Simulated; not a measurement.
Results at the PBE0-D4/def2-TZVP geometry: HOMO–LUMO gap (ωB97M-V/def2-TZVPP) 7.76 eV; HOMO–LUMO gap (PBE/def2-TZVPP) 1.60 eV; LUMO energy (PBE/def2-TZVPP) -3.19 eV.

**Question.** Which molecule gave them?
A. `BC1(O)CC1`
B. `FCOCCCl`
C. `CC1[SiH2]C1=S`
D. `C[SiH]1C=CS1`

**Answer.** C. The others give `C[SiH]1C=CS1`: 10.00, 3.86, -1.43; `BC1(O)CC1`: 11.69, 5.72, -0.40; `FCOCCCl`: 13.38, 6.63, -0.31.

Wall times of runs on species here: PBE0-D4/def2-TZVP vibrational analysis (3 runs), 1.7 to 2.6 min each. They ran on 4 threads of AMD EPYC 9R45 or Arm Neoverse V2 (where recorded). Some shared hosts; development build.
